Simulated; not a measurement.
# Molecular dynamics of C3H3BN2

input.yaml

```yaml
crystal:
  periodic: [false, false, false]
  atoms:
    - { symbol: C, position_ang: [-0.424089, -0.603, 0.968009] }
    - { symbol: B, position_ang: [0.147205, 0.141748, -0.279732] }
    - { symbol: C, position_ang: [0.938737, -0.5863, -1.369386] }
    - { symbol: "N", position_ang: [1.550417, -1.181553, -2.196527] }
    - { symbol: C, position_ang: [-0.077491, 1.647768, -0.457215] }
    - { symbol: "N", position_ang: [-0.267971, 2.815524, -0.568866] }
    - { symbol: H, position_ang: [-1.52878, -0.497843, 0.983046] }
    - { symbol: H, position_ang: [-0.168046, -1.67173, 1.00384] }
    - { symbol: H, position_ang: [-0.081481, -0.110915, 1.89973] }
basis:
  gaussian: { orbitals: "6-31G" }
hamiltonian:
  xc: pbe
  dispersion: d4
md:
  timestep: 1.0
  n_steps: 150
  ensemble: nve
  temperature: 500.0
  initial_velocities: maxwell_boltzmann
  seed: 242320
```

Command:

```bash
$ dft run input.yaml --threads 1 --pin off --max-ram 2048MiB --backend cpu --events-out ev --progress --plain --runs-dir out
```

It starts from a relaxed structure.

Output, in part (step lines, the closing report, with atoms numbered from 0):

```
md step     0: t =     0.00 fs  T =   500.0 K  F+E_penalty+E_count = -6805.19845206 eV  E_kin = 0.452410 eV  conserved = -6804.74604206 eV  (27 SCF iters)
[... lines left out ...]
Total energy: -6804.89067312 eV, -250.0751197166 hartree
Atom 0 at    -0.375473    -0.671899     0.856730 Å, force    -0.246524     0.037091     1.541190 eV/Å
Atom 1 at     0.156737     0.231477    -0.223844 Å, force     0.181038    -0.778633    -1.182177 eV/Å
Atom 2 at     0.875337    -0.627130    -1.321235 Å, force     0.609723     1.019074    -0.701704 eV/Å
Atom 3 at     1.516903    -1.197803    -2.154588 Å, force    -0.547091     0.164679     0.626700 eV/Å
Atom 4 at    -0.108457     1.704012    -0.363012 Å, force     0.560614    -0.337398    -0.467323 eV/Å
Atom 5 at    -0.218445     2.846448    -0.635553 Å, force    -0.271599     0.998112     0.027309 eV/Å
Atom 6 at    -1.307345    -1.097488     0.464084 Å, force    -0.333103    -0.412461    -0.138595 eV/Å
Atom 7 at     0.360621    -1.462702     0.950740 Å, force     0.039114    -0.840257     0.380003 eV/Å
Atom 8 at    -0.611174    -0.249164     1.846076 Å, force     0.007827     0.149793    -0.085404 eV/Å
Dipole moment:    -0.284641    -0.318270     0.585630 e Å
```

The steps, from the saved trajectory:

```
time (fs)  T (K)  potential energy less start (eV)  conserved less start (meV/atom)
      0.0    500                             0.000                             0.00
      5.0    358                             0.130                             0.12
     10.0    186                             0.286                             0.20
     15.0    145                             0.323                             0.20
     20.0    170                             0.301                             0.28
     25.0    287                             0.195                             0.25
     30.0    329                             0.157                             0.24
     35.0    290                             0.192                             0.23
     40.0    222                             0.253                             0.19
     45.0    131                             0.336                             0.17
     50.0    168                             0.302                             0.18
     55.0    308                             0.175                             0.14
     60.0    328                             0.157                             0.15
     65.0    235                             0.242                             0.27
     70.0    179                             0.293                             0.32
     75.0    209                             0.266                             0.29
     80.0    271                             0.209                             0.25
     85.0    294                             0.188                             0.18
     90.0    277                             0.203                             0.11
     95.0    298                             0.184                             0.10
    100.0    325                             0.160                             0.11
    105.0    277                             0.204                             0.16
    110.0    238                             0.239                             0.26
    115.0    259                             0.221                             0.24
    120.0    197                             0.277                             0.29
    125.0    157                             0.313                             0.32
    130.0    186                             0.286                             0.25
    135.0    266                             0.213                             0.16
    140.0    315                             0.168                             0.10
    145.0    194                             0.278                             0.19
    150.0    162                             0.308                             0.22
```

All steps were run. The conserved energy stayed within 0.33 meV per atom of its start (net change 0.22 meV per atom), so the integration is sound. The temperature averaged 0.50 of the 500 K drawn at the start: a run that starts near a minimum puts about half its kinetic energy into the potential. A run of 0.15 ps of so small a system gives no equilibrium averages. Limits of this set-up: no polarisation functions.

The same pairs are bonded in the first frame and the last. Pairs count as bonded within 1.25 times the sum of covalent radii (0.12 Å more for H–H).

Last frame:

```xyz
9
Properties=species:S:1:pos:R:3
C -0.376 -0.672 0.857
B 0.157 0.232 -0.224
C 0.875 -0.627 -1.321
N 1.517 -1.198 -2.155
C -0.108 1.704 -0.363
N -0.218 2.846 -0.636
H -1.307 -1.097 0.464
H 0.361 -1.463 0.951
H -0.611 -0.249 1.846
```

Time of the run: 6.3 min on 1 thread of Arm Neoverse V1, with other jobs on the host, peak memory 0.11 GiB.
